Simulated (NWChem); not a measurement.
System: GaNH6O2; SMILES of its parts N.[OH][GaH][OH]

```xyz
10

Ga     0.1985    -0.1128    -0.3610
H      0.2703    -0.1945    -1.9278
O      1.1615     1.1427     0.5411
H      1.8190     0.7674     1.1332
O     -0.1193    -1.5980     0.6424
H      0.0488    -2.4289     0.1901
N     -1.5841     0.8522     0.1863
H     -2.0749     0.1966     0.7958
H     -2.2268     1.2010    -0.5224
H     -1.2387     1.6305     0.7517
```
Atoms are numbered in this order, from 1.

Program: NWChem. The geometry was optimised at PBE0/def2-SVP. B3LYP is NWChem's, with the RPA form of VWN correlation.

Q: Estimate the computed values for B3LYP/pcseg-1. Quantities: highest occupied level (eV); orbital gap (eV); dipole (D).

A: highest occupied level (eV): -7.11
orbital gap (eV): 7.25
dipole (D): 3.43
